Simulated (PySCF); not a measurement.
Telling isomers of C$_{9}$H$_{9}$OP apart by NMR

[PySCF: geometry: GFN2-xTB; GIAO PBE0/pcSseg-1 shieldings; single conformer; no relativistic terms; averaged over atoms made equivalent by symmetry, fast rotation or ring inversion; no solvent model]

Chemical shifts δ = σref − σ; TMS for ¹H (σref 31.72) and ¹³C (σref 186.93), all at this level. Splittings of carbon signals by F and P are missing where no couplings were computed. Where no couplings were computed, multiplicities follow the n + 1 count of equivalent neighbours, and m marks all less simple cases (inequivalent or close neighbours, rings, F or P nearby). Shifts are as computed. Against solution values, carbons near 30 ppm lie about +3 ppm off and those near 130 ppm about +5 ppm. Of 1211 compounds with measured shifts, 218 miss one by over three times the rms of a fit or turn the order of signals round; such compounds aren't used in these exercises.

(1) Tabulate the signals of `C#Cc1pc(C)oc1C1CC1`, `C[P@@]1(=O)C=Cc2ccccc21`, `C=CP(C#CC)c1ccco1`, `CC1=Cc2ccccc2[P@H]1=O`, `C=Cc1ccpcc1C(C)=O`, `C=Cc1ccc(C(C)=O)pc1` and their relative energies.

(2) What is the quickest way to tell C#Cc1pc(C)oc1C1CC1 from C=CP(C#CC)c1ccco1?

(3) What is the quickest way to tell C#Cc1pc(C)oc1C1CC1 from C=Cc1ccpcc1C(C)=O?

(4) What is the quickest way to tell C#Cc1pc(C)oc1C1CC1 from C[P@@]1(=O)C=Cc2ccccc21?

## Answers

(1) 
| SMILES | carbon types | δC | δH | E rel. (kcal/mol) |
| --- | --- | --- | --- | --- |
| C#Cc1pc(C)oc1C1CC1 | 4×C 2×CH 2×CH2 1×CH3 | 201.8, 176.5, 122.1, 93.1, 82.1, 21.3, 14.7, 11.6 | 3.14 (s, 1H), 2.68 (m, 1H), 2.65 (m, 3H), 1.03 (m, 2H), 0.97 (m, 2H) | 78.0 |
| C[P@@]1(=O)C=Cc2ccccc21 | 2×C 6×CH 1×CH3 | 148.9, 146.3, 141.7, 138.9, 137.2, 134.3, 133.8, 130.1, 19.4 | 7.97 (m, 1H), 7.67 (m, 1H), 7.62 (m, 1H), 7.47 (m, 1H), 7.25 (m, 1H), 6.52 (m, 1H), 1.56 (m, 3H) | 0.0 |
| C=CP(C#CC)c1ccco1 | 3×C 4×CH 1×CH2 1×CH3 | 158.3, 151.3, 144.5, 128.7, 121.0, 117.5, 116.5, 79.7, 6.4 | 7.71 (m, 1H), 7.04 (m, 1H), 6.66 (m, 1H), 6.63 (m, 1H), 6.16 (m, 1H), 6.04 (m, 1H), 2.34 (s, 3H) | 84.6 |
| CC1=Cc2ccccc2[P@H]1=O | 3×C 5×CH 1×CH3 | 150.0, 147.7, 144.2, 139.6, 138.0, 135.7, 133.0, 128.7, 16.6 | 8.04 (m, 1H), 7.78 (m, 1H), 7.67 (m, 1H), 7.54 (m, 1H), 7.39 (m, 1H), 6.94 (m, 1H), 2.37 (m, 3H) | 6.1 |
| C=Cc1ccpcc1C(C)=O | 3×C 4×CH 1×CH2 1×CH3 | 215.1, 165.4, 160.4, 153.4, 145.0, 138.7, 135.4, 125.2, 36.3 | 9.28 (m, 1H), 8.91 (m, 1H), 8.41 (m, 1H), 7.18 (m, 1H), 6.27 (m, 1H), 5.83 (m, 1H), 2.45 (s, 3H) | 34.9 |
| C=Cc1ccc(C(C)=O)pc1 | 3×C 4×CH 1×CH2 1×CH3 | 200.0, 170.8, 157.8, 149.6, 146.4, 142.3, 136.2, 127.2, 31.0 | 9.51 (m, 1H), 9.18 (m, 1H), 7.67 (m, 1H), 7.10 (m, 1H), 6.35 (m, 1H), 5.91 (m, 1H), 2.93 (s, 3H) | 28.3 |

Energies are electronic energies at PBE0/pcSseg-1 on these geometries, without zero-point or thermal terms, each for the one conformer computed, which needn't be the lowest.

(2) Count the carbon signals: 8 against 9. The first has a three-membered-ring carbon (CH) at 14.7 ppm, the second a terminal =CH2 carbon at 128.7 ppm. Their most deshielded carbons lie at 201.8 and 158.3 ppm. In the proton spectra the most deshielded non-exchanging signals are 3.14 (s, 1H) and 7.71 (m, 1H).

(3) Count the carbon signals: 8 against 9. The first has a three-membered-ring carbon (CH) at 14.7 ppm, the second an aromatic CH at 165.4 ppm. Their most deshielded carbons lie at 201.8 and 215.1 ppm. In the proton spectra the most deshielded non-exchanging signals are 3.14 (s, 1H) and 9.28 (m, 1H).

(4) Count the carbon signals: 8 against 9. The first has a three-membered-ring carbon (CH) at 14.7 ppm, the second an alkene CH at 148.9 ppm. Their most deshielded carbons lie at 201.8 and 148.9 ppm. In the proton spectra the most deshielded non-exchanging signals are 3.14 (s, 1H) and 7.97 (m, 1H).

Timing: 6 timed runs behind this (PBE0/pcSseg-1 NMR shielding; inputs of 20 atoms) took 40 s to 2.6 min of wall time each (median 93 s), on one thread of various Arm Neoverse and Intel Xeon processors (where recorded). Some hosts were shared with other jobs.
